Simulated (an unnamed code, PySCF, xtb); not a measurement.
Protons, H atoms and electrons added to or taken from C1CCO1. Gas-phase values, no solvent. Strings in code marks are SMILES.

Quantity: proton affinity at 298 K, in kcal/mol. Thermal and zero-point terms are GFN2-xTB rigid-rotor harmonic values (xtb).

Level 1: frozen-core CCSD(T)/cc-pVTZ // B3LYP-D3(BJ)/def2-TZVP (unnamed code)
Level 2: PBE-D3(BJ)/def2-TZVP // B3LYP-D3(BJ)/def2-TZVP (PySCF)
Level 3: BP86/6-31G* // B3LYP-D3(BJ)/def2-TZVP (PySCF)
Level 4: HF/3-21G // B3LYP-D3(BJ)/def2-TZVP (PySCF)

```json
[
 {"species": "proton added at O3: `C1C[OH+]C1`", "level 2": "194.6", "level 3": "196.4", "level 4": "212.7"}
]
```

Q: What does level 1 give for each?

A: 
- proton added at O3: `C1C[OH+]C1`: 198.7
